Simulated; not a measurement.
Calculated with an electronic-structure code (gas phase, PBE0-D4/def2-TZVP geometries, no zero-point term in ΔE). CBS: MP2 limit from def2 TZ/QZ plus the TZ coupled-cluster correction, frozen cores. Functionals use def2-TZVPP. B3LYP here is the variant with VWN-RPA as its local correlation; programs differ in this. HSE06 is defined as in plane-wave codes. For Se outer-core shells are correlated without core-valence functions, which leaves a few kJ/mol of doubt a bond. Scalar relativity is left out up to krypton. One conformer a species, not always the lowest.

Reaction (formal exchange of groups at the Se–Si bond): `[SeH][SiH]1[NH][AlH]1` + `C[SiH2]F` → `C[SiH](F)[SeH]` + `[NH]1[AlH][SiH2]1`

**Question.** Is it downhill or uphill in electronic energy at CCSD(T)/CBS, and by how much? (An estimate is asked.)

**Answer.** The calculation gave: Uphill: ΔE = +2.0 kcal/mol.

**Question.** What do these levels give: revPBE-D4, r2SCAN-D4, B97M-V, PBE0-D4, B3LYP-D4, BHLYP-D4, CAM-B3LYP-D4, HSE06, CAM-B3LYP, RPA@PBE/def2-TZVPP, CCSD(T)/def2-SVP, HF/def2-TZVPP? (An estimate is asked.)

**Answer.** Computed: revPBE-D4 1.8, r2SCAN-D4 1.8, B97M-V 1.3, PBE0-D4 1.8, B3LYP-D4 2.0, BHLYP-D4 2.0, CAM-B3LYP-D4 1.6, HSE06 1.9, CAM-B3LYP 1.7, RPA@PBE/def2-TZVPP 2.0, CCSD(T)/def2-SVP 1.8, HF/def2-TZVPP 2.0 kcal/mol.

Largest T1 diagnostic among the species: 0.015.

Leaving LDA and LC-ωPBE aside and taking each functional with its dispersion term where it has one, the values, not all of them listed here, spread over 0.9 kcal/mol, from B97M-V to B2PLYP.

Wall times of runs on species here (7 to 9 atoms): revPBE-D4/def2-TZVPP single point (4 runs), 1.6 to 1.9 s each; BHLYP-D4/def2-TZVPP single point (4 runs), 2.1 to 2.9 s each; r2SCAN-D4/def2-TZVPP single point (4 runs), 3.3 to 4.4 s each; PBE0-D4/def2-TZVP vibrational analysis (4 runs), 59 s to 1.9 min each. They ran on 2 to 4 threads of various AMD EPYC and Arm Neoverse processors. The hosts were shared with other jobs. The program was a development build.
